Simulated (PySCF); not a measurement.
CBr2F2. Atoms are numbered in the order given.

```xyz
5

F      0.0000     1.0844    -1.4536
C      0.0000     0.0000    -0.6762
F      0.0000    -1.0844    -1.4536
Br    -1.6192     0.0000     0.4317
Br     1.6192     0.0000     0.4317
```
Charge 0, spin multiplicity 1.

Coordinates come from a PBE-D3(BJ)/def2-SVP optimisation.

The numbers are results of ωB97X/def2-TZVP in PySCF, not measurements.

ESP charges are fitted to the potential on shells at 1.4 to 2.0 van der Waals radii. Atomic charges (e):

```
atom  Mulliken    IAO  ESP fit  meta-Löwdin  Löwdin
----  --------  -----  -------  -----------  ------
F1       -0.12  -0.25     0.07        -0.23    0.20
C2        0.24   0.47    -0.32         0.50   -1.01
F3       -0.12  -0.25     0.07        -0.23    0.20
Br4       0.00   0.02     0.09        -0.02    0.30
Br5       0.00   0.02     0.09        -0.02    0.30
```

Task: Give the Mayer and Wiberg (Löwdin basis) orders of the bonds. (The exact figures need the calculation; the answer reports its results.)

Result: 
```json
[
 {"bond": "F1–C2", "Mayer": "1.14", "Wiberg": "1.83"},
 {"bond": "C2–F3", "Mayer": "1.14", "Wiberg": "1.83"},
 {"bond": "C2–Br4", "Mayer": "1.13", "Wiberg": "1.56"},
 {"bond": "C2–Br5", "Mayer": "1.13", "Wiberg": "1.56"}
]
```
